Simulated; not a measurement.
Reactions of `C[SiH](N)N`.

Computed with an electronic-structure code on PBE0-D4/def2-TZVP structures; ΔE is electronic, products minus reactants. CCSD(T)/CBS adds triple-zeta CCSD(T) − MP2 to the extrapolated MP2 energy (def2 sets, frozen cores). This one scheme is used for every species, atoms too. DFT in def2-TZVPP. B3LYP here is the variant with VWN-RPA as its local correlation; programs differ in this. Open shells (•) are unrestricted, without spin–orbit coupling. Spin–orbit coupling would lower the free atoms: a little for F. Elements past krypton have def2 core potentials. Bonds to Br, In are less sure, by a few kJ/mol each and by 10 to 20 or more in all where they break to atoms, as the def2 sets lack core-valence functions. Scalar relativity is left out up to krypton. One conformer a species, not always the lowest.

```
                                                               reaction  ωB97M-V (kJ/mol)  PBE0-D4 (kJ/mol)  PBE-D4 (kJ/mol)  B3LYP-D4 (kJ/mol)
                                `C[SiH](N)N` + H₂S → `N[SiH](N)S` + CH₄               -74               -78              -79                -77
                            `C[SiH](N)N` + CH₃NH₂ → `CN[SiH](C)N` + NH₃                -3                -4               -5                 -5
                               `C[SiH](N)N` + HCl → `N[SiH](N)Cl` + CH₄              -123              -122             -121               -125
                            `C[SiH](N)N` + CH₃NH₂ → `CN[SiH](N)N` + CH₄               -73               -70              -69                -76
`C[SiH](N)N` + `[OH][In]([OH])[Br]` → `C[O][In]([OH])[Br]` + `N[SiH2]N`               110               109              106                103
                          `C[SiH](N)N` + `N#CN` → `C[SiH](N)NC#N` + NH₃               -17               -17              -18                -18
                             `C[SiH](N)N` + CH₃OH → `CO[SiH](N)N` + CH₄              -122              -115             -113               -126
                                   `C[SiH](N)N` + H₂ → `C[SiH2]N` + NH₃                47                42               43                 46
                             `C[SiH](N)N` + CH₃OH → `CO[SiH](C)N` + NH₃               -50               -46              -47                -51
                                 `C[SiH](N)N` + F• → `C[Si](N)N`• + H–F              -162              -177             -206               -174
```

(1) Give the CCSD(T)/CBS values in the same order. (An estimate is asked.)

Largest T1 diagnostic: 0.015, for `C[O][In]([OH])[Br]`.

## Answers

(1) The program gave: -75, -4, -122, -73, 109, -19, -121, 46, -49, -178 kJ/mol.

Wall times of runs on species here (2 to 15 atoms): PBE-D4/def2-TZVPP single point (22 runs), 0.1 to 14 s each on 2 to 4 threads, plus one NVIDIA H100 GPU for 2 of the runs; B97M-V/def2-TZVPP single point (15 runs), 0.15 to 15 s each on 2 to 4 threads; wB97M-V/def2-TZVPP single point (22 runs), 0.15 to 18 s each on 2 to 4 threads, plus one NVIDIA H100 GPU for 2 of the runs; PBE0-D4/def2-TZVP vibrational analysis (15 runs), 0.15 s to 3.1 min each on 2 to 4 threads. They ran on various AMD EPYC, Arm Neoverse and Intel Xeon processors (where recorded). Some hosts and some GPUs were shared, so the times are rough. The program was a development build.
